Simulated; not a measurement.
Reactions of `CO[SiH2][AlH][CH3]`.

Calculated with an electronic-structure code (gas phase, PBE0-D4/def2-TZVP geometries, no zero-point term in ΔE). CCSD(T)/CBS is the MP2 limit (def2-TZVPP, def2-QZVPP) plus CCSD(T) − MP2 in def2-TZVPP, frozen cores. This one scheme is used for every species. Functionals use def2-TZVPP. For Ge, Se outer-core shells are correlated without core-valence functions, which leaves a few kJ/mol of doubt a bond. Scalar relativity is left out up to krypton. Each species was taken in one conformer, which may not be the lowest.

| reaction | CCSD(T)/CBS(def2) (eV) |
| --- | --- |
| `CO[SiH2][AlH][CH3]` + `C#CO` → `C#C[O][AlH][CH3]` + `CO[SiH3]` | -1.80 |
| `CO[SiH2][AlH][CH3]` + `B[SeH]` → `B[Se]C` + `CO[SiH2][AlH2]` | ? |
| `CO[SiH2][AlH][CH3]` + `[OH][GeH3]` → `CO[SiH2][O][GeH3]` + `[CH3][AlH2]` | ? |
| `CO[SiH2][AlH][CH3]` + `CO[SiH2]S` → `CO[SiH2]S[SiH2]OC` + `[CH3][AlH2]` | ? |
| `CO[SiH2][AlH][CH3]` + `NBO` → `[CH3][AlH][O]BN` + `CO[SiH3]` | -1.61 |
| `CO[SiH2][AlH][CH3]` + `N=C=O` → `[CH3][AlH][N]=C=O` + `CO[SiH3]` | -1.70 |
| `CO[SiH2][AlH][CH3]` + CH₃SH → `CO[SiH2]SC` + `[CH3][AlH2]` | -0.83 |
| `CO[SiH2][AlH][CH3]` + `CF` → `CO[SiH2]CF` + `[CH3][AlH2]` | 0.09 |
| `CO[SiH2][AlH][CH3]` + HCl → `[CH3][AlH][Cl]` + `CO[SiH3]` | -1.90 |
| `CO[SiH2][AlH][CH3]` + `CBN` → `CB[NH][AlH][CH3]` + `CO[SiH3]` | -0.95 |

**Question.** Fill in the missing values. (Estimate.)

**Answer.** Computed: `CO[SiH2][AlH][CH3]` + `B[SeH]` → `B[Se]C` + `CO[SiH2][AlH2]`: +0.42 eV; `CO[SiH2][AlH][CH3]` + `[OH][GeH3]` → `CO[SiH2][O][GeH3]` + `[CH3][AlH2]`: -1.39 eV; `CO[SiH2][AlH][CH3]` + `CO[SiH2]S` → `CO[SiH2]S[SiH2]OC` + `[CH3][AlH2]`: -0.86 eV.

Largest T1 diagnostic: 0.018, for `N=C=O`.

Wall times of runs on species here (2 to 17 atoms): PBE0-D4/def2-TZVPP single point (24 runs), 0.2 to 12 s each on 2 to 4 threads, plus one NVIDIA H100 GPU for 3 of the runs; PBE0-D4/def2-TZVP vibrational analysis (19 runs), 1.5 s to 3.7 min each on 2 to 4 threads, plus one NVIDIA H100 GPU for 2 of the runs. They ran on various AMD EPYC, Arm Neoverse and Intel Xeon processors (where recorded). Some hosts and some GPUs were shared, and the program was a development build.
